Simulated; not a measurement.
The numbers below are computed, except where a source is named.
Question: Ionisation of the einsteinium ion Es2+, [Rn] 5f11, to [Rn] 5f10 as the strength of local exchange is varied. Level of theory: Dirac Kohn-Sham, Slater X-alpha exchange (alpha = 2/3 is LDA exchange), no correlation, spin-unpolarised, spherical densities, point nucleus; open shells fill j = l - 1/2 first (a radial shooting solver on a logarithmic mesh with Libxc functionals).

alpha  E(Es2+) (hartree)  exchange (hartree)  IE (eV)  -e of the level emptied (eV)  <r> of it (bohr)
0.667        -33979.4128           -523.0784   23.688                16.597 (5f7/2)             1.179
0.805        -34087.8188           -633.4342   27.000                19.575 (5f7/2)             1.142
0.832        -34109.0714           -655.1103   27.675                20.188 (5f7/2)             1.136
0.839        -34114.5836           -660.7346   27.851                20.348 (5f7/2)             1.134
0.975        -34221.8642           -770.3748   31.389                23.588 (5f7/2)             1.104
?            -34180.0143           -727.5639   29.985                22.298 (5f7/2)             1.115

Which alpha was used in the last row?

Answer: alpha = 0.922. NIST Atomic Spectra Database: 22.7 +/- 0.4 eV (semi-empirical). The central value is not met in this range of alpha. Spin polarisation and multiplet splitting are left out, so open shells lie too high by an amount that depends on their filling.

Beside tabulated values, note that spin-unpolarised runs miss the spin-polarisation part of the exchange energy of open shells.

Cost: 12 timed runs behind this needed 0.16 to 0.17 s of wall time each (median 0.16 s), on one thread (processor not recorded).
